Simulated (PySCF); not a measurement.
FGaH4O2S, neutral, multiplicity 1.

```xyz
9

Ga     0.4563     0.0012    -0.2766
F      0.7972     1.5722     0.4736
O      1.5583    -1.3645     0.0772
H      2.1708    -1.1718     0.7990
O     -0.4875     0.0314    -1.8057
H     -0.1605    -0.6000    -2.4593
S     -1.7457    -0.1822     1.1526
H     -1.5937     1.1430     1.3892
H     -2.3741     0.0208    -0.0313
```

The structure is a stationary point at B3LYP-D3(BJ)/def2-SVP. The structure was generated by enumeration; whether it is a known compound was not checked. The values are those of a single conformer.

All values below come from PySCF with PBE/pcSseg-1. Non-relativistic, no solvent.

Problem. Give the absolute GIAO shielding of each atom: isotropic value and principal components (ppm). (Estimate from the structure and the level; the computed values follow.)

Solution. 
| atom | σ(iso) | σ11 | σ22 | σ33 | span |
|---|---|---|---|---|---|
| Ga1 | 1482.8 | 1245.1 | 1509.2 | 1694.2 | 449.2 |
| F2 | 300.4 | 191.0 | 309.4 | 400.8 | 209.8 |
| O3 | 285.3 | 241.8 | 288.5 | 325.7 | 83.9 |
| H4 | 29.9 | 21.9 | 24.6 | 43.4 | 21.5 |
| O5 | 278.6 | 206.4 | 302.6 | 326.8 | 120.5 |
| H6 | 29.7 | 21.0 | 24.4 | 43.5 | 22.5 |
| S7 | 642.0 | 516.0 | 647.3 | 762.8 | 246.8 |
| H8 | 28.4 | 22.2 | 26.1 | 36.8 | 14.7 |
| H9 | 28.1 | 21.4 | 26.3 | 36.6 | 15.2 |
